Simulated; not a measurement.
Geometry (Å), basis def2-TZVPD:
```xyz
3

C      0.09501    -0.08067     1.26142
I      0.98122     1.55821    -0.04635
I     -0.99197    -1.54908    -0.09645
```

Output of a run of the program:

```
Functional definition: wB97X
integrals: 0.10 GiB planned
1060 factors; their error is unknown
integrals: 0.13 GiB planned
273 factors; integrals over basis functions are off by at most 3.7e-4 eV
mean field: 0.83 GiB planned
mean field evaluation 1: about -17236.2611 eV, gradient 1.6e1 eV
mean field evaluation 2: about -17234.9007 eV, gradient 3.2e1 eV
mean field evaluation 4: about -17237.2774 eV, gradient 9.8e-1 eV
mean field evaluation 8: about -17237.3082 eV, gradient 9.2e-2 eV
mean field evaluation 16: about -17237.6033 eV, gradient 1.9e-4 eV
mean field -17237.60325100 eV, -633.4702354070 hartree, gradient 3.3e-5 eV, S^2 0.000000; 0 other end points of the search recorded, 0 dependent functions left out
reference -17237.60322296 eV, -633.4702343768 hartree; 28, 28 occupied and 127, 127 virtual orbitals, 1060 factors
Total energy: -17237.60322296 eV, -633.4702343768 hartree
```

### Question
Write an input that produces this run.

### Answer
Several could match; the one computed here: 
Input:
```yaml
crystal:
  periodic: [false, false, false]
  atoms:
    - {symbol: C, position_ang: [0.09501344, -0.08067266, 1.26141555]}
    - {symbol: I, position_ang: [0.98121667, 1.55821321, -0.04635199]}
    - {symbol: I, position_ang: [-0.99197291, -1.54908046, -0.09644977]}
basis:
  gaussian:
    orbitals: def2-TZVPD
hamiltonian:
  xc: {name: wB97X}
```
